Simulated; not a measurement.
The numbers below are computed, except where a source is named.
Initial-state core-level shifts of neutral polonium when its valence configuration changes from [Hg] 6p4. Code: a radial shooting solver on a logarithmic mesh with Libxc functionals. Model: Dirac Kohn-Sham, PBEsol, spin-unpolarised, spherical densities, finite nucleus; open shells fill j = l - 1/2 first; Fermi nuclear charge, rms radius 5.5628 fm. Shifts are changes of the shell-averaged eigenvalues in eV (positive: less bound); the change of the density at the nucleus, which sets a Mossbauer isomer shift, is in e/bohr^3, on a base of 3.212e+06.

| valence | 2s | 3s | 3d | 5p | density at nucleus |
|---|---|---|---|---|---|
| [Xe] 4f14 5d10 6s1.5 6p4.5 | -0.994 | -0.998 | -0.997 | -0.976 | -179.8 |
| [Xe] 4f14 5d10 6s1 6p5 | -1.963 | -1.972 | -1.968 | -1.925 | -366.1 |
| [Xe] 4f14 5d10 6p6 | -3.837 | -3.856 | -3.848 | -3.759 | -757.5 |
| [Xe] 4f14 5d9 6s2 6p5 | -6.720 | -6.604 | -6.639 | -5.574 | +113.3 |
| [Xe] 4f13 5d10 6s1.5 6p5.5 | -24.475 | -26.849 | -26.657 | -10.222 | +192.2 |
| [Xe] 4f12 5d10 6s2 6p6 | -47.890 | -52.685 | -52.309 | -18.684 | +804.1 |
| [Xe] 4f13 5d10 6s2 6p5 | -23.518 | -25.887 | -25.697 | -9.292 | +394.4 |
| [Xe] 4f14 5d9.5 6s2 6p4.5 | -3.348 | -3.293 | -3.309 | -2.796 | +56.4 |
| [Xe] 4f14 5d8 6s2 6p6 | -13.547 | -13.291 | -13.365 | -11.086 | +229.1 |

Time and hardware: 10 timed runs behind this took 0.21 to 0.23 s of wall time each (median 0.22 s), on one thread (processor not recorded).
